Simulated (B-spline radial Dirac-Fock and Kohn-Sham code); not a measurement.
How the binding energies of Am add up

System: atomic americium in the configuration [Rn] 5f9 (not the ground configuration); nuclear rms radius 5.9048 fm (A = 243).

The run's input, task.json:

```json
{"items": [{
  "Z": 95,
  "q": 0,
  "cfg": [[1, 0, 2], [2, 0, 2], [2, 1, 6], [3, 0, 2], [3, 1, 6], [3, 2, 10], [4, 0, 2], [4, 1, 6], [4, 2, 10], [4, 3, 14], [5, 0, 2], [5, 1, 6], [5, 2, 10], [5, 3, 9], [6, 0, 2], [6, 1, 6]],
  "A": 243,
  "rrms": 5.9048,
  "do": ["binding"]
}]}
```

Launch: `python xray_run.py task.json out`

Method: Dirac-Fock (average of configuration) total-energy differences with a finite nucleus, the Breit interaction including its frequency dependence, and self-energy and vacuum-polarisation corrections. Computed with a radial finite-basis atomic code. Correlation and solid-state effects are left out. Energies are counted from the vacuum level. Subshells whose hole state is unreliable or did not converge are left out.

All terms are in eV, carry their sign (relaxation lowers the binding energy) and add up to the binding energy; ⟨r⟩ is the mean radius of the orbital in the initial state.

```tsv
subshell	−ε (Koopmans)	relaxation	Breit	self-energy	vacuum polarisation	binding energy	⟨r⟩ (bohr)
K (1s)	125903.0	-114.72	-537.13	-389.41	101.91	124963.6	0.013
L1 (2s)	23994.8	-71.98	-67.84	-65.12	16.51	23806.4	0.054
L2 (2p1/2)	23138.7	-77.95	-112.29	-6.78	2.19	22943.8	0.043
L3 (2p3/2)	18639.4	-71.32	-58.45	-6.07	-0.47	18503.0	0.054
M1 (3s)	6202.6	-44.66	-13.69	-15.34	3.89	6132.8	0.140
M2 (3p1/2)	5812.9	-46.34	-22.99	-2.03	0.58	5742.1	0.131
M3 (3p3/2)	4757.1	-42.60	-11.19	-1.66	-0.14	4701.5	0.150
M4 (3d3/2)	4147.7	-46.45	-10.06	0.90	-0.16	4091.9	0.130
M5 (3d5/2)	3938.9	-45.18	-6.68	0.37	-0.15	3887.2	0.135
N1 (4s)	1652.0	-25.16	-3.28	-4.16	1.06	1620.5	0.304
N2 (4p1/2)	1473.4	-25.37	-5.57	-0.50	0.15	1442.1	0.302
N3 (4p3/2)	1190.2	-23.36	-2.36	-0.41	-0.04	1164.0	0.337
N4 (4d3/2)	906.1	-23.71	-1.81	0.24	-0.05	880.8	0.333
N5 (4d5/2)	854.2	-23.11	-0.99	0.11	-0.04	830.2	0.344
N6 (4f5/2)	479.6	-24.15	-0.18	0.21	-0.03	455.5	0.331
N7 (4f7/2)	465.8	-23.70	0.19	0.16	-0.03	442.4	0.336
O1 (5s)	381.6	-14.45	-0.82	-1.07	0.27	365.5	0.631
O2 (5p1/2)	308.4	-14.11	-1.31	-0.12	0.04	292.9	0.655
O3 (5p3/2)	239.1	-12.64	-0.51	-0.10	-0.01	225.8	0.731
O4 (5d3/2)	129.2	-11.70	-0.31	0.04	-0.01	117.2	0.815
O5 (5d5/2)	118.0	-10.74	-0.14	0.02	-0.01	107.1	0.842
P1 (6s)	56.49	-5.91	-0.21	-0.22	0.06	50.20	1.431
P2 (6p1/2)	33.64	-5.12	-0.25	-0.04	0.01	28.23	1.594
P3 (6p3/2)	22.27	-3.90	-0.11	-0.02	0.00	18.24	1.875
```

For the deepest level, K (1s), the Breit terms make up -0.430 % of the binding energy, QED -0.230 % and orbital relaxation -0.092 %.
